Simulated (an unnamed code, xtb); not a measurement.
One start relaxed at several levels (xtb for GFN2-xTB, else the unnamed code in def2-TZVP; the unnamed code runs restricted): C2H8OSi, drawn as C[C@@H](O)[SiH3].

```xyz
12

Si    -0.2360     0.8294    -1.2413
C      0.8831    -0.4596     1.0024
O     -1.4920    -0.6936     0.6219
C     -0.2463    -0.6009    -0.0191
H      1.0589     0.8701    -1.9369
H     -0.4447     2.0935    -0.5197
H     -1.3142     0.6408    -2.2230
H      1.8676    -0.4565     0.4876
H      0.7738     0.4827     1.5810
H      0.8588    -1.3167     1.7082
H     -1.6269     0.1449     1.1368
H     -0.0821    -1.5340    -0.5982
```
Charge 0, spin multiplicity 1.

Bonds are judged by distance (1.2 times the sum of covalent radii, 1.32 for bridging hydrogen, 1.5 where pieces are held stiffly; atoms across a flat four-ring of two O, N, S or halogen bridges, and doubly bridged s-block atoms, are not joined).

```
level     first stationary point  lowering from it (kcal/mol)  final structure  point group  C–C bonds (Å)  C–O bonds (Å)  C–Si bonds (Å)  lowest mode (cm⁻¹)  rough cost (core-s, shared machine)
--------  ----------------------  ---------------------------  ---------------  -----------  -------------  -------------  --------------  ------------------  -----------------------------------
GFN2-xTB                 minimum                          0.0       same bonds           C1          1.526          1.428           1.918                 120                                    -
PBE                      minimum                          0.0       same bonds           C1          1.527          1.447           1.914                 139                                  300
PBE0                     minimum                          0.0       same bonds           C1          1.518          1.428           1.901                 142                                  400
```

GFN2-xTB: Another start of this set ends 36.4 kcal/mol lower at this level (CC[SiH2]O; C1).
PBE: Another start of this set ends 54.9 kcal/mol lower at this level (C[SiH](C)O; Cs).
PBE0: Another start of this set ends 56.8 kcal/mol lower at this level (C[SiH](C)O; Cs).
